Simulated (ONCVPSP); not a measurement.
# uranium (U): one change to an ONCV potential, before and after

```
Element                 : uranium (U)
Generator               : ONCVPSP 4.0.1
Type                    : optimised norm-conserving Vanderbilt (ONCV)
Functional              : LDA (Perdew-Wang 92)
Relativity              : scalar-relativistic
Frozen core             : [Xe] 4f14 5d10 6s2
Valence charge          : 12
Reference configuration : 5f3 6p6 6d2 7s1
Partial waves           : 7s: rc 3.15 bohr, ncon 4, nbas 8, qcut 1.7 1/bohr, 2 projectors, debl 1.8 Ha; 6p: rc 2.20 bohr, ncon 3, nbas 7, qcut 5.2 1/bohr, 2 projectors, debl 2.3 Ha; 6d: rc 4.00 bohr, ncon 4, nbas 8, qcut 4.5 1/bohr, 3 projectors, debl 3.6 Ha; 5f: rc 1.55 bohr, ncon 4, nbas 9, qcut 12.7 1/bohr, local
Local potential         : the f channel
Core correction         : none
```

Change: d: qcut 4.

Cutoffs: the cutoffs (Ha) at which the residual kinetic energy of the hardest occupied pseudo-wave falls to 1 and 0.1 mHa per electron; they do not see the model core or the augmentation charge, which bear on the density cutoff. Errors are all-electron minus pseudo energies relative to the spin-unpolarised reference configuration.

Task: How do hardness, ghosts and transferability respond?

Result: The potential gets neither clearly harder nor softer (52 Ha and 60 Ha → 52 Ha and 60 Ha); both files keep a bound ghost (p, s); of the 4 tests that both files solve, the error grows in 3 and shrinks in 0 by more than 15 % and 0.3 meV (median size 25.4 → 46.3 meV).

| quantity | base | changed |
| --- | --- | --- |
| cutoff, loose | 52 Ha | 52 Ha |
| cutoff, tight | 60 Ha | 60 Ha |
| loose cutoff by channel | s 1.9 Ha, p 9.8 Ha, d 4.7 Ha, f 52 Ha | s 1.9 Ha, p 9.8 Ha, d 4.5 Ha, f 52 Ha |
| bound ghosts | s, p | s, p |
| GHOST(+) flags under 300 eV | d at 177.8 eV | d at 82.2 eV, d at 197.2 eV |
| error for 5f3 6p6 6d1 7s2, meV [ΔE -2.00 eV] | -4.8 | -4.7 |
| error for 5f3 6p6 6d1 7s1, meV [ΔE 4.92 eV] | -17 | -32 |
| error for 5f3 6p6 6d1 7s0, meV [ΔE 17.26 eV] | -65 | -125 |
| error for 5f3 6p6 6d1 7s0 7p1, meV [ΔE 9.04 eV] | -34 | -61 |
| s: phases at 3.20 bohr within 0.05 rad from the reference energy up to (Ha; the scan ends near 5) | 2.1 | 2.1 |
| p: phases at 2.24 bohr within 0.05 rad from the reference energy up to (Ha; the scan ends near 5) | to the end of the scan | to the end of the scan |
| d: phases at 4.07 bohr within 0.05 rad from the reference energy up to (Ha; the scan ends near 5) | 0.2 | 0.1 |
| f: phases at 1.57 bohr within 0.05 rad from the reference energy up to (Ha; the scan ends near 5) | 3.3 | 3.3 |

 A true bound ghost makes a file unfit for plane-wave use even where its test errors are small: the radial tests pick states by their node count and pass the ghost by.

The phases are scanned on a grid, which can step over a narrow ghost, so a range of agreement may be shorter than given.

Run times: of two timed runs behind this, the shorter took 6.8 s of wall time and the longer 6.9 s, on one thread (processor not recorded).
